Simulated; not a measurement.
**Telling isomers of ClH6InSi2 apart by their spectra**

These gas-phase data were calculated for one isomer of ClH6InSi2 at B3LYP-D3(BJ)/def2-SVP (harmonic, unscaled wavenumbers; equilibrium rotational constants with average atomic masses):

* rotational constants: 1.939, 1.277, 0.784 GHz
* all wavenumbers above 1500 cm⁻¹: 2223, 2223, 2222, 2220, 2208, 2204
* dipole moment: 3.33 D (PBE0/def2-TZVPD)

Candidates:

(1) `[SiH3][SiH2][InH][Cl]`, a singlet
(2) `[SiH3][In]([SiH3])[Cl]`, a singlet

Task: Which structure fits?

Result: Candidate (2). No mode falls between 1500 and 1900 cm⁻¹, where the In–H stretch of (1) would stand.

The same quantities for all candidates:

```tsv
	rotational constants (GHz)	wavenumbers above 1500 cm⁻¹	dipole (D)	E above the lowest, B3LYP-D3(BJ)/def2-SVP (kcal/mol)
(1)	2.146, 1.067, 0.7248	2242, 2231, 2209, 2199, 2187, 1768	3.14	6.4
(2)	1.939, 1.277, 0.784	2223, 2223, 2222, 2220, 2208, 2204	3.33	0.0
```

Harmonic stretches to hydrogen usually lie a few per cent above observed fundamentals. Each candidate is one conformer. Atoms past krypton carry core potentials. Programs: an electronic-structure code.

Time and hardware: 6 timed runs behind this (inputs of 10 atoms) needed 13 s to 3.4 min of wall time each (median 2.5 min), on 2 threads of Intel Xeon Platinum 8259CL (Skylake/Cascade Lake). The hosts were shared with other jobs. The program was a development build.
